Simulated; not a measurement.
An input meant for `C=CCCCCCCCCC[S][Cu]` (charge 0, singlet).

```yaml
crystal:
  periodic: [false, false, false]
  atoms:
    - {symbol: C, position_ang: [-5.899878, -0.552187, 0.636080]}
    - {symbol: C, position_ang: [-4.777848, 0.066736, -0.082954]}
    - {symbol: C, position_ang: [-3.940011, -0.628970, -1.136462]}
    - {symbol: C, position_ang: [-2.284347, -0.467913, -0.638256]}
    - {symbol: C, position_ang: [-1.831497, 0.883200, -0.454104]}
    - {symbol: C, position_ang: [-0.463173, 1.005512, -0.247609]}
    - {symbol: C, position_ang: [0.612678, 0.311702, -1.151478]}
    - {symbol: C, position_ang: [2.162853, 0.598393, -0.912642]}
    - {symbol: C, position_ang: [2.432772, -0.185914, 0.296316]}
    - {symbol: C, position_ang: [3.847264, -0.180294, 0.803304]}
    - {symbol: C, position_ang: [4.432765, -0.738992, 1.819038]}
    - {symbol: S, position_ang: [6.040974, -0.648789, 2.646495]}
    - {symbol: Cu, position_ang: [7.136273, -0.840381, 0.700973]}
    - {symbol: H, position_ang: [-6.498046, 0.035497, 1.360683]}
    - {symbol: H, position_ang: [-5.751114, -1.490950, 0.721162]}
    - {symbol: H, position_ang: [-4.766031, 1.292404, 0.006877]}
    - {symbol: H, position_ang: [-4.255377, -1.698087, -1.196140]}
    - {symbol: H, position_ang: [-4.066198, -0.295304, -2.184816]}
    - {symbol: H, position_ang: [-2.415513, -0.978366, 0.198379]}
    - {symbol: H, position_ang: [-1.769338, -1.214350, -1.306238]}
    - {symbol: H, position_ang: [-2.016599, 1.563372, -1.550146]}
    - {symbol: H, position_ang: [-2.504544, 1.624215, 0.178296]}
    - {symbol: H, position_ang: [-0.227837, 0.533006, 0.712706]}
    - {symbol: H, position_ang: [-0.397663, 2.054996, -0.206329]}
    - {symbol: H, position_ang: [0.354176, -0.680793, -1.327782]}
    - {symbol: H, position_ang: [0.711865, 0.941026, -2.111281]}
    - {symbol: H, position_ang: [2.285965, 1.497848, -0.704428]}
    - {symbol: H, position_ang: [2.842626, 0.205505, -1.709477]}
    - {symbol: H, position_ang: [2.363538, -1.144444, 0.546300]}
    - {symbol: H, position_ang: [2.022514, 0.291599, 1.383638]}
    - {symbol: H, position_ang: [4.250146, 1.167771, 0.856806]}
    - {symbol: H, position_ang: [4.755948, -0.275736, -0.117619]}
    - {symbol: H, position_ang: [3.685417, -0.443436, 2.749008]}
    - {symbol: H, position_ang: [4.151078, -1.723245, 2.005650]}
basis:
  gaussian: {orbitals: def2-SVP, final_grid: {core_spheres: 5, valence_spheres: 4, degree: 11}}
hamiltonian: {xc: {name: r2SCANh}, dispersion: d3bjatm}
scf: {omitted_lower_state_checks: [starts]}
relax: {f_tol: 0.001, max_steps: 3}
```

```sh
$ dft run in.yaml --threads 4 --pin off --events-out ev --progress --plain --max-ram 6963MiB
```

It prints (some lines left out):

```
Functional definition: r2SCANh
3554 factors; integrals over basis functions are off by at most 5.4e-4 eV
mean field evaluation 1: about -67163.5074 eV, gradient 1.0e2 eV
mean field evaluation 2: about -67091.3335 eV, gradient 2.3e2 eV
mean field evaluation 4: about -67187.6952 eV, gradient 1.0e1 eV
mean field evaluation 8: about -67187.9928 eV, gradient 9.4e-1 eV
mean field evaluation 16: about -67188.0801 eV, gradient 3.3e-3 eV
mean field -67188.08010619 eV, -2469.1164021862 hartree, gradient 1.8e-5 eV, S^2 0.000000; 0 other end points of the search recorded, 0 dependent functions left out
reference -67188.08012004 eV, -2469.1164026951 hartree; 66, 66 occupied and 242, 242 virtual orbitals, 3554 factors
relax step   1: F+E_penalty+E_count = -67188.38588472 eV  Δ(F+E_penalty+E_count) = +0.000e0 eV  max|allowed force component| = 1.120e1 eV/Å  Δτ_max = 0.0000 Å  (36 SCF iters, accepted)
3554 factors; integrals over basis functions are off by at most 5.9e-4 eV
mean field evaluation 32: about -67196.4709 eV, gradient 9.0e-6 eV
mean field -67196.47091882 eV, -2469.4247588626 hartree, gradient 9.4e-6 eV, S^2 0.000000; 0 other end points of the search recorded, 0 dependent functions left out
reference -67196.47093326 eV, -2469.4247593936 hartree; 66, 66 occupied and 242, 242 virtual orbitals, 3554 factors
relax step   2: F+E_penalty+E_count = -67196.77064690 eV  Δ(F+E_penalty+E_count) = -8.385e0 eV  max|allowed force component| = 4.770e0 eV/Å  Δτ_max = 0.1990 Å  (43 SCF iters, accepted)
3554 factors; integrals over basis functions are off by at most 7.9e-4 eV
mean field -67197.99780184 eV, -2469.4808707789 hartree, gradient 1.4e-5 eV, S^2 0.000000; 0 other end points of the search recorded, 0 dependent functions left out
reference -67197.99781682 eV, -2469.4808713293 hartree; 66, 66 occupied and 242, 242 virtual orbitals, 3554 factors
relax step   3: F+E_penalty+E_count = -67198.29875389 eV  Δ(F+E_penalty+E_count) = -1.528e0 eV  max|allowed force component| = 1.600e0 eV/Å  Δτ_max = 0.1948 Å  (38 SCF iters, accepted)
Error: geometry relaxation did not converge after 3 steps: max|allowed force component| = 1.60e0 eV/Å (threshold 1.0e-3). Raise `relax.max_steps` over both its present limit and 3, loosen `relax.f_tol`, or start from a geometry closer to equilibrium. Where this run's directory can be resumed (`checkpoint.write`), a resume goes on for up to `relax.max_steps` more
```

In this input the relaxation is allowed too few steps for its threshold. The SCF steps converged, but the relaxation ran out of steps.

The calculation behind this (34 atoms in its input) lasted 25 s of wall time on 4 threads of AMD EPYC 9R45. The host was shared, so the time is rough. The program was a development build.
